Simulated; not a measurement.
Reaction (redistribution): `B[SiH2]B` + `FC[CH](Cl)[GeH3]` → `B[CH](Cl)[GeH3]` + `B[SiH2]CF`

Isolated molecules relaxed with PBE0-D4/def2-TZVP; ΔE leaves out vibrations. CCSD(T)/CBS is the MP2 limit (def2-TZVPP, def2-QZVPP) plus CCSD(T) − MP2 in def2-TZVPP, frozen cores. Functionals use def2-TZVPP. B3LYP here is the variant with VWN-RPA as its local correlation; programs differ in this. For Ge outer-core shells are correlated without core-valence functions, which leaves a few kJ/mol of doubt a bond. Scalar relativity is left out up to krypton. Each species was taken in one conformer, which may not be the lowest.

`B[SiH2]B`:

```xyz
9

B     0.033    1.582    0.289
Si   -0.637   -0.119   -0.543
B     0.620   -1.460    0.266
H    -0.380    1.950    1.349
H     0.900    2.219   -0.230
H    -0.524   -0.086   -2.029
H    -2.051   -0.395   -0.161
H     0.377   -1.970    1.320
H     1.661   -1.722   -0.260
```

`FC[CH](Cl)[GeH3]`:

Cartesian coordinates in Å:
```
F -0.357 2.450 0.809
C 0.311 1.294 0.461
C -0.647 0.207 0.074
Cl -1.646 -0.296 1.469
Ge 0.277 -1.394 -0.632
H 0.928 0.993 1.313
H 0.958 1.530 -0.392
H -1.341 0.581 -0.681
H 1.094 -0.998 -1.876
H 1.211 -1.936 0.457
H -0.787 -2.431 -1.002
```

`B[CH](Cl)[GeH3]`:

Z-matrix (Å, degrees):
```
C
Cl 1 1.781
Ge 1 2.020 2 107.8
B 1 1.520 2 118.2 3 111.5
H 1 1.090 2 108.7 3 -111.4
H 3 1.535 1 109.5 2 -163.6
H 3 1.531 1 105.0 2 -44.0
H 3 1.534 1 109.9 2 74.9
H 4 1.198 1 117.4 2 168.6
H 4 1.193 1 121.7 2 -17.4
```

`B[SiH2]CF`:

Cartesian coordinates in Å:
```
B -0.304 1.122 -1.460
Si 0.301 -0.488 -0.419
C -0.065 -0.338 1.437
F 0.361 -1.465 2.132
H -0.123 1.159 -2.642
H -0.848 2.064 -0.962
H 1.767 -0.676 -0.613
H -0.389 -1.698 -0.954
H 0.440 0.536 1.865
H -1.139 -0.215 1.615
```

```csv
level,ΔE (kcal/mol),difference from CCSD(T)/CBS
r2SCAN-D4,-9.2,-0.1
B3LYP-D4,-10.2,-1.1
ωB97M-V,-10.8,-1.7
r2SCAN,-9.2,-0.1
PBE0,-9.1,0.0
B3LYP,-10.3,-1.2
HF/def2-TZVPP,-9.0,0.1
CCSD(T)/def2-TZVPP,-8.7,0.4
HF/CBS(def2),-9.1,0.0
CCSD/CBS(def2),-9.1,0.0
CCSD(T)/CBS,-9.1,0
```

Largest T1 diagnostic among the species: 0.015.

CCSD(T)/CBS has its own doubt, a few kJ/mol and more with outer-core shells, so smaller differences from it don't rank the levels.

Wall-clock times of runs on species here (9 to 11 atoms): PBE0-D4/def2-TZVPP single point (4 runs), 2.3 to 6.5 s each on 2 to 4 threads; B97M-V/def2-TZVPP single point (2 runs), 9 to 12 s each on 2 threads; MP2/def2-QZVPP single point (4 runs), 6 to 21 s each on 2 to 4 threads, plus one NVIDIA H100 GPU for one of the runs; PBE0-D4/def2-TZVP vibrational analysis (2 runs), 74 s to 1.9 min each on 2 threads. They ran on various AMD EPYC and Arm Neoverse processors. The hosts and some GPUs were shared with other jobs. The program was a development build.
